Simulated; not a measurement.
A set of 12 reactions (group exchange), with CCSD(T)/CBS values in kJ/mol:

| reaction | ΔE |
| --- | --- |
| `[CH3][GeH]([OH])[SeH]` + `BO` → `[CH3][GeH]([OH])[BH]O` + H₂Se | 93.1 |
| `[F][GeH]1[O][AlH]1` + `CC(C)=CN` → `[NH2][GeH]1[O][AlH]1` + `CC(C)=CF` | 73.3 |
| `FB(Cl)[SeH]` + SiH₄ → `FB([SiH3])[SeH]` + HCl | 99.0 |
| `C=N/C(F)=C/[SiH3]` + `[Cl][AlH][Cl]` → `[SiH3][Al]([Cl])[Cl]` + `C=NC(=C)F` | -7.2 |
| `[CH3][GeH2][BH][AlH2]` + `FCF` → `[CH3][GeH2][CH](F)F` + `[BH2][AlH2]` | 41.6 |
| `C[Si](F)(Cl)C#N` + BH₃ → `B[Si](C)(F)Cl` + `C#N` | 55.1 |
| `[SiH3][NH][AlH][TeH]` + GeH₄ → `[GeH3][TeH]` + `[AlH2][NH][SiH3]` | 59.1 |
| `CC(N)S` + `FCCF` → `CC(F)CF` + `NCS` | -5.3 |
| `CC[Se]C` + `C[SiH3]` → `CC[Se][SiH2]C` + CH₄ | -114.9 |
| `B[BH][GeH3]` + `CC` → `CC[BH][GeH3]` + BH₃ | 13.9 |
| `[CH3][GeH2][BH][AlH2]` + `ClCI` → `[AlH2][BH]CCl` + `[CH3][GeH2][I]` | -153.6 |
| `C[SiH](F)[GeH3]` + `[AlH3]` → `F[SiH]([AlH2])[GeH3]` + CH₄ | 0.7 |

Gas-phase electronic energies from the program, PBE0-D4/def2-TZVP geometries. CBS: MP2 limit from def2 TZ/QZ plus the TZ coupled-cluster correction, frozen cores. This one scheme is used for every species. DFT in def2-TZVPP. B3LYP here is the variant with VWN-RPA as its local correlation; programs differ in this. def2 core potentials past Kr. For Ge, I, Se, Te outer-core shells are correlated without core-valence functions, which leaves a few kJ/mol of doubt a bond. Scalar relativity is left out up to krypton. One conformer a species, not always the lowest. Close contacts that the SMILES don't draw, and that count in the energies: Cl···B 2.18 Å in `[AlH2][BH]CCl`.

(1) Give the mean, mean absolute and largest difference (level minus CCSD(T)/CBS, kJ/mol) for: PBE0-D4, B3LYP-D4, ωB97M-V, B2PLYP, PBE0, HF/def2-TZVPP, MP2/def2-TZVPP, SCS-MP2/def2-TZVPP, CCSD/def2-TZVPP, HF/def2-QZVPP, SCS-MP2/def2-QZVPP, HF/CBS(def2), MP2/CBS(def2), CCSD/CBS(def2). (Estimate.)

The largest T1 diagnostic in the set is 0.016, for `[F][GeH]1[O][AlH]1` (customary mark 0.02).

CCSD(T)/CBS is a level of theory with its own doubt, and the functionals carry their triple-zeta basis error, so these figures describe this set and don't rank the functionals.

Answers

(1) The program gave:
```
             level  mean  mean absolute  largest
           PBE0-D4  -2.1            5.1     12.3
          B3LYP-D4   0.0            3.0      8.9
           ωB97M-V   0.1            4.6    -12.0
            B2PLYP   1.2            3.9      6.8
              PBE0  -1.9            5.8     15.9
     HF/def2-TZVPP   2.6            7.4     14.1
    MP2/def2-TZVPP   2.9            5.9    -11.6
SCS-MP2/def2-TZVPP   2.9            5.8     10.5
   CCSD/def2-TZVPP   0.5            1.8      7.4
     HF/def2-QZVPP   2.9            7.6     13.9
SCS-MP2/def2-QZVPP   2.8            5.6      9.6
      HF/CBS(def2)   3.0            7.7     13.9
     MP2/CBS(def2)   2.4            6.2    -11.4
    CCSD/CBS(def2)   0.1            0.7      1.4
```

Wall-clock times of runs on species here (2 to 15 atoms): PBE0-D4/def2-TZVPP single point (45 runs), 0.2 to 8.5 s each on 2 to 4 threads, plus one NVIDIA H100 GPU for one of the runs; B97M-V/def2-TZVPP single point (33 runs), 0.7 to 20 s each on 2 to 4 threads; wB97M-V/def2-TZVPP single point (45 runs), 0.8 to 28 s each on 2 to 4 threads, plus one NVIDIA H100 GPU for one of the runs; PBE0-D4/def2-TZVP relaxation (45 runs), 0.65 s to 3.3 min each on 2 to 4 threads, plus one NVIDIA H100 GPU for 2 of the runs; MP2/def2-QZVPP single point (30 runs), 4.9 to 36 s each on 2 to 4 threads, plus one NVIDIA H100 GPU for 2 of the runs; PBE0-D4/def2-TZVP vibrational analysis (33 runs), 1.5 s to 3.5 min each on 2 to 4 threads, plus one NVIDIA H100 GPU for one of the runs. They ran on various AMD EPYC, Arm Neoverse and Intel Xeon processors (where recorded). Some hosts and some GPUs were shared, and the program was a development build.
